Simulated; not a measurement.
Reactions of ClH$_{5}$O$_{2}$Si$_{2}$ (`O[SiH](O)[SiH2]Cl`).

Program: an electronic-structure code. Geometries: PBE0-D4/def2-TZVP. ΔE: electronic, gas phase. CCSD(T)/CBS adds triple-zeta CCSD(T) − MP2 to the extrapolated MP2 energy (def2 sets, frozen cores). This one scheme is used for every species, atoms too. For atomizations the MP2-based limit and the directly extrapolated one differ by several kJ/mol either way, and by 10 to 25 for some Ge, Se and Sn compounds, so smaller differences from it don't rank the levels. Open shells (•) are unrestricted, without spin–orbit coupling. Spin–orbit coupling would lower the free atoms: a little for Cl, O, Si. One conformer a species, not always the lowest. Close contacts that the SMILES don't draw, and that count in the energies: Cl···Al 2.56 Å in `C[CH]([AlH2])[SiH2]Cl`.

Question: Order these by ΔE at CCSD(T)/CBS, lowest first. (Estimate.)
A. `O[SiH](O)[SiH2]Cl` + `F[Si](S)(Cl)Cl` → `F[Si](Cl)(Cl)S[SiH2]Cl` + `O[SiH2]O`
B. `O[SiH](O)[SiH2]Cl` + NH₃ → `N[SiH2][SiH](O)O` + HCl
C. `O[SiH](O)[SiH2]Cl` + `CN[SiH2]F` → `CN([SiH2]F)[SiH](O)O` + `[SiH3]Cl`
D. `O[SiH](O)[SiH2]Cl` → `O[SiH2]O[SiH2]Cl`
E. `O[SiH](O)[SiH2]Cl` → Cl• + 5 H• + 2 O• + 2 Si•
F. `O[SiH](O)[SiH2]Cl` → `O[Si]O` + `[SiH3]Cl`
G. `O[SiH](O)[SiH2]Cl` + H₂O → `O[SiH2][SiH](O)O` + HCl
H. `O[SiH](O)[SiH2]Cl` + `C[CH2][AlH2]` → `C[CH]([AlH2])[SiH2]Cl` + `O[SiH2]O`

Answer: D (-31.7 kcal/mol), C (-20.5 kcal/mol), A (-18.5 kcal/mol), H (-11.7 kcal/mol), G (+4.0 kcal/mol), B (+13.1 kcal/mol), F (+28.8 kcal/mol), E (+834.1 kcal/mol).

Largest T1 diagnostic: 0.015, for `O[Si]O`.

Wall-clock times of runs on species here (2 to 15 atoms): PBE0-D4/def2-TZVP vibrational analysis (11 runs), 0.8 s to 3.2 min each on 2 to 4 threads; PBE0-D4/def2-TZVP relaxation (16 runs), 0.65 s to 1.9 min each on 2 to 4 threads, plus one NVIDIA H100 GPU for 2 of the runs. They ran on various AMD EPYC and Arm Neoverse processors (where recorded). Some hosts and some GPUs were shared, and the program was a development build.
